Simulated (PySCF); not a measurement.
Screening by computed properties: pick the candidate that meets the target.

All species are isolated and taken at one optimised geometry, non-relativistic unless stated; the electronic structure was computed with PySCF and density fitting.

Dipoles, sizes and rotational constants follow the conformer. The torsions of the flexible species, by atom-mapped SMILES:
- `[CH:1]#[C:2][P@:3](=[S:4])([C:5]([CH3:6])=[O:7])[CH:8]([CH3:9])[CH3:10]`: C2–P3–C5–C6 74°, C2–P3–C8–C9 178°
- `[CH3:1][S:2][c:3]1[cH:4][p:5][c:6]([CH:7]([CH3:8])[CH3:9])[o:10]1`: C1–S2–C3–C4 -179°, P5–C6–C7–C8 -84°
- `[H]/[N:1]=[CH:2]\[c:3]1[cH:4][cH:5][c:6]([Cl:7])[cH:8][c:9]1[F:10]`: N1–C2–C3–C4 0°
- `[CH3:1][C:2]#[C:3][C@@:4]1([SiH3:5])[CH2:6][C@H:7]1[C:8]([CH3:9])=[O:10]`: C6–C7–C8–C9 -162°

The conformers of `C=C(SC)[Si@@H](C)N[SiH2]N` aren't listed.

Question: Wanted: HOMO energy above -6.4 eV (PBE0/pcSseg-1) and HOMO–LUMO gap below 5.8 eV (PBE0/pcSseg-1), at GFN2-xTB geometries. Which candidate meets both?
A. `[H]/N=C\c1ccc(Cl)cc1F`
B. `C#C[P@](=S)(C(C)=O)C(C)C`
C. `CSc1cpc(C(C)C)o1`
D. `C=C(SC)[Si@@H](C)N[SiH2]N`
E. `CC#C[C@@]1([SiH3])C[C@H]1C(C)=O`
F. `N#CC=C=O`
G. `N#C/C(F)=C1/CC/C1=C\Cl`

Answer: C. Computed values:
```csv
species,HOMO energy,HOMO–LUMO gap
N#CC=C=O,-8.00 eV,5.70 eV
[H]/N=C\c1ccc(Cl)cc1F,-7.52 eV,5.58 eV
N#C/C(F)=C1/CC/C1=C\Cl,-7.09 eV,4.64 eV
CC#C[C@@]1([SiH3])C[C@H]1C(C)=O,-6.81 eV,6.32 eV
C#C[P@](=S)(C(C)=O)C(C)C,-6.61 eV,4.84 eV
C=C(SC)[Si@@H](C)N[SiH2]N,-6.11 eV,5.95 eV
CSc1cpc(C(C)C)o1,-5.85 eV,5.17 eV
```

Run times: 7 timed runs behind this (PBE0/pcSseg-1 NMR shielding; inputs of 6 to 23 atoms) needed 4.4 s to 2.9 min of wall time each (median 51 s), on one thread of various Arm Neoverse and Intel Xeon processors (where recorded). Some hosts were shared, so the times are rough.
